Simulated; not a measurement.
Values are calculated unless marked as measured or tabulated.
Species: Dy3+. Configuration: [Xe] 4f9.

Level of theory: Dirac Kohn-Sham, PBEsol, spin-unpolarised, spherical densities, point nucleus; open shells fill j = l - 1/2 first (a radial shooting solver on a logarithmic mesh with Libxc functionals).

Energy parts (eV):
part                      energy
total                 -330963.52
kinetic                363095.19
electron-nucleus      -814284.12
Hartree                127284.00
exchange-correlation    -7058.60

Orbitals (lengths in bohr, moments of r in powers of bohr; r(90%) holds 90 % of the orbital's charge):
orbital  occ.  eigenvalue (eV)  r(90%)  small-component weight
1s1/2       2        -53612.78  0.0382                6.07e-02
2s1/2       2        -8950.168   0.139                1.35e-02
2p1/2       2        -8513.833   0.123                1.35e-02
2p3/2       4        -7714.112   0.132                1.25e-02
3s1/2       2        -2017.620   0.344                4.31e-03
3p1/2       2        -1827.344   0.336                4.25e-03
3p3/2       4        -1661.314   0.355                3.95e-03
3d3/2       4        -1334.226   0.327                3.84e-03
3d5/2       6        -1297.966   0.333                3.75e-03
4s1/2       2        -425.0001   0.761                1.38e-03
4p1/2       2        -349.9527   0.786                1.30e-03
4p3/2       4        -312.6730   0.830                1.19e-03
4d3/2       4        -189.0595   0.905                1.02e-03
4d5/2       6        -182.2892   0.921                9.92e-04
5s1/2       2         -78.1970    1.83                2.95e-04
5p1/2       2         -57.2751    2.06                2.38e-04
5p3/2       4         -52.0901    2.19                2.12e-04
4f5/2       6         -35.0761    1.37                6.06e-04
4f7/2       3         -34.1311    1.39                5.93e-04
5d3/2       0         -25.0761    3.15                1.08e-04
5d5/2       0         -24.5856    3.21                1.04e-04
6s1/2       0         -22.8886    4.30                6.21e-05

The highest occupied level is 4f7/2 at -34.131 eV. Summed over all electrons, <r^2> = 34.18 bohr^2, which gives a Langevin (diamagnetic) susceptibility term of -27.1 x 10^-6 cm^3/mol. For comparison, the ionisation energy in NIST's Atomic Spectra Database is 41.2 eV (semi-empirical). In exact Kohn-Sham theory the highest level is minus the ionisation energy, but local and semilocal functionals leave it too shallow, through self-interaction and a potential that decays too fast; potentials with the right tail come closer. The density falls to 0.001 e/bohr^3 at r = 3.18 bohr.

Beside tabulated values, note that spin-unpolarised runs miss the spin-polarisation part of the exchange energy of open shells.

The run behind this needed 0.24 s (wall time) on one thread of Arm Neoverse N1. The host was shared with other jobs.
